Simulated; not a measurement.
Ideal-gas functions of ClFH2NSV, SMILES `[NH2][V]([F])(=[S])[Cl]` at 600 K and 1 bar, from a frequency run at PBE0-D4/def2-TZVP.

Molar mass 153.49 g/mol, point group C1 (symmetry number 1), electronic degeneracy 1, moments of inertia 192.105, 274.442, 316.563 u Å². Harmonic wavenumbers (cm⁻¹, unscaled): 155, 171, 209, 213, 230, 375, 454, 490, 592, 680, 763, 798, 1519, 3543, 3680.

Use S(trans) = R[1.5 ln M + 2.5 ln T − 1.1517]; rotational temperatures θ = 24.2544 K / I; S(rot) = R[ln(√π/σ · √(T³/θAθBθC)) + 1.5]; for each mode x = 1.438777 ν̃/T, S = R[x/(eˣ − 1) − ln(1 − e⁻ˣ)] and H = RT x/(eˣ − 1); 1 cm⁻¹ = 0.0119627 kJ/mol; R = 8.31446 J/(mol·K).

Problem. By hand: the entropy, in J/(mol·K).

Solution. Translation 186.2. Rotation: θ = 0.1263, 0.0884, 0.0766 K, giving 126.4. Vibration, mode by mode: 16.59, 15.78, 14.14, 13.99, 13.37, 9.47, 8.01, 7.44, 6.07, 5.11, 4.36, 4.08, 1.04, 0.02, 0.01, in all 119.5. Electronic 0.0. Sum 432.1 J/(mol·K).

Problem. By hand: H − E and G − E in kJ/mol, counted from the electronic energy.

Solution. Zero-point energy ½ × 13872 × 0.0119627 = 83.0; thermal vibration 36.2; translation, rotation and pV give 4 RT = 20.0. H − E = 139.2 kJ/mol, and G − E = 139.2 − 600 × 432.1/1000 = -120.1 kJ/mol.

Vibration gives 28 % of the entropy. The sum counts one conformer and one mirror image; others add a mixing term.

Wall times of runs on this molecule (7 atoms): PBE0-D4/def2-TZVP relaxation, 52 s; PBE0-D4/def2-TZVP vibrational analysis, 3.4 min. They ran on 4 threads (processor not recorded). The program was a development build.
